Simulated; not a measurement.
Ra79+, configuration [He] 2s2 2p5. All-electron calculation, scalar-relativistic Kohn-Sham, PBEsol, spin-polarised, spherical densities, point nucleus; open shells are filled with parallel spins first (spin-orbit coupling, left out, can overturn this in heavy ions). Program: a radial shooting solver on a logarithmic mesh with Libxc functionals.

Unscreened Slater integrals over Kohn-Sham orbitals (hartree). They are taken over the spin-up orbitals.

integral,value
"F0(2p,2p)",16.546
"F2(2p,2p)",7.8027
"F0(2p,2s)",15.631
"G1(2p,2s)",9.0465
"F0(2p,1s)",22.616
"G1(2p,1s)",4.3242
"F0(2s,2s)",15.081
"F0(2s,1s)",21.540
"G0(2s,1s)",2.3204
"F0(1s,1s)",65.921

Derived for the open shells (J is the average intra-shell exchange parameter used in DFT+U). 2p: J = F2/5 = 1.561 hartree.

Time and hardware: the run behind this needed 0.08 s on one thread (processor not recorded).
